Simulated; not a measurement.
PBE against PBE0 for [TaF4]+. Each level is taken at its own relaxed geometries (where no basis is named, def2-TZVP with def2 ECPs; DFT functionals carry a dispersion term only where D3 is named).

The structure compared is the lowest at PBE0 among those that both levels reach and that pass the checks made (modes over 15 cm⁻¹, clear bonding, no singlet with degenerate open orbitals and, where defined, T1 under 0.022 for singlets or 0.03 for open shells and <S²> within 0.1 of the pure value). Its geometry at PBE0:

```xyz
5

Ta    -0.0001     0.0000     0.0000
F      1.2025     0.8702    -1.0195
F      0.8582    -1.1362     1.1024
F     -1.1261    -0.9253    -1.0578
F     -0.9346     1.1914     0.9748
```
Charge +1, spin multiplicity 1.

```json
[
 {"quantity": "mean F–Ta bond of the singlet (Å)", "PBE": "1.819", "r2SCAN": "1.808", "B3LYP (VWN5)": "1.812", "PBE0": "1.801", "PBE − PBE0": "+0.018"},
 {"quantity": "highest mode of the singlet (cm⁻¹)", "PBE": "767", "r2SCAN": "795", "B3LYP (VWN5)": "790", "PBE0": "807", "PBE − PBE0": "-41"},
 {"quantity": "harmonic zero-point energy of the singlet (kcal/mol)", "PBE": "5.70", "r2SCAN": "5.86", "B3LYP (VWN5)": "5.84", "PBE0": "5.94", "PBE − PBE0": "-0.24"}
]
```

Singlets are unrestricted at PBE, r2SCAN, B3LYP (VWN5), PBE0. Only some starts were tried; other isomers or loose complexes may lie lower. Multiplicity 3 is left out (unconverged or unlike at the two levels, or too high above the lowest end found). Modes are matched by rank, not by symmetry. 

PBE0 is itself an approximate functional, so these are differences between two approximations. Differences are taken before rounding.
Like structures have the same bonds, angles within 12° and torsions within 30°; open shells and d-metal species must also agree within 0.045 Å and 12 % in the top mode, and such a diatomic may not be both longer by over 0.015 Å and stiffer by over 3 % at one level, to screen out the grossest mismatches of electronic state.
Spin–orbit coupling is left out, which matters for heavy atoms.
Bonds are judged by distance (1.2 times the sum of covalent radii, 1.32 for bridging hydrogen, 1.5 where pieces are held stiffly; atoms across a flat four-ring of two O, N, S or halogen bridges, and doubly bridged s-block atoms, are not joined).
